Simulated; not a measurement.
Gas-phase electronic energies from the program, PBE0-D4/def2-TZVP geometries. CBS: MP2 limit from def2 TZ/QZ plus the TZ coupled-cluster correction, frozen cores. Functionals use def2-TZVPP. B3LYP here is the variant with VWN-RPA as its local correlation; programs differ in this. def2 core potentials past Kr. For Sn outer-core shells are correlated without core-valence functions, which leaves a few kJ/mol of doubt a bond. Each species was taken in one conformer, which may not be the lowest.

Reaction (redistribution): `B1O[SiH2]S1` + `B[CH2][SnH]([Cl])[Cl]` → `ClB1O[SiH2]S1` + `B[CH2][SnH2][Cl]`

| level | ΔE (kJ/mol) | difference from CCSD(T)/CBS |
| --- | --- | --- |
| PBE-D4 | 2.4 | -12.5 |
| r2SCAN-D4 | 6.2 | -8.7 |
| PBE0-D4 | 4.7 | -10.2 |
| B3LYP-D4 | 10.9 | -4.0 |
| ωB97X-V | 10.5 | -4.4 |
| ωB97M-V | 7.9 | -7.0 |
| B2PLYP | 10.1 | -4.8 |
| PBE | 2.4 | -12.5 |
| r2SCAN | 6.1 | -8.8 |
| PBE0 | 4.5 | -10.4 |
| B3LYP | 10.9 | -4.0 |
| HF/def2-TZVPP | 24.1 | 9.2 |
| MP2/def2-TZVPP | 5.5 | -9.4 |
| SCS-MP2/def2-TZVPP | 9.1 | -5.8 |
| CCSD/def2-TZVPP | 7.3 | -7.6 |
| CCSD(T)/def2-TZVPP | 5.4 | -9.5 |
| HF/def2-QZVPP | 26.1 | 11.2 |
| MP2/def2-QZVPP | 11.7 | -3.2 |
| SCS-MP2/def2-QZVPP | 15.0 | 0.1 |
| HF/CBS(def2) | 26.4 | 11.5 |
| MP2/CBS(def2) | 15.0 | 0.1 |
| CCSD/CBS(def2) | 16.9 | 2.0 |
| CCSD(T)/CBS | 14.9 | 0 |

Largest T1 diagnostic among the species: 0.014.

In def2-TZVPP, CCSD(T) changes the Hartree–Fock value by −18.7 kJ/mol (the triples alone add −1.9 kJ/mol) and MP2 changes it by −18.6 kJ/mol.

CCSD(T)/CBS has its own doubt, a few kJ/mol and more with outer-core shells, so smaller differences from it don't rank the levels.

Wall times of runs on species here (7 to 10 atoms): PBE-D4/def2-TZVPP single point (4 runs), 1.4 to 3.8 s each; r2SCAN-D4/def2-TZVPP single point (4 runs), 2.4 to 8 s each; MP2/def2-QZVPP single point (4 runs), 9 to 31 s each; PBE0-D4/def2-TZVP vibrational analysis (3 runs), 46 s to 4.1 min each. They ran on 2 to 4 threads of Arm Neoverse V1 or Intel Xeon 6975P-C (where recorded). Some hosts were shared, so the times are rough. The program was a development build.
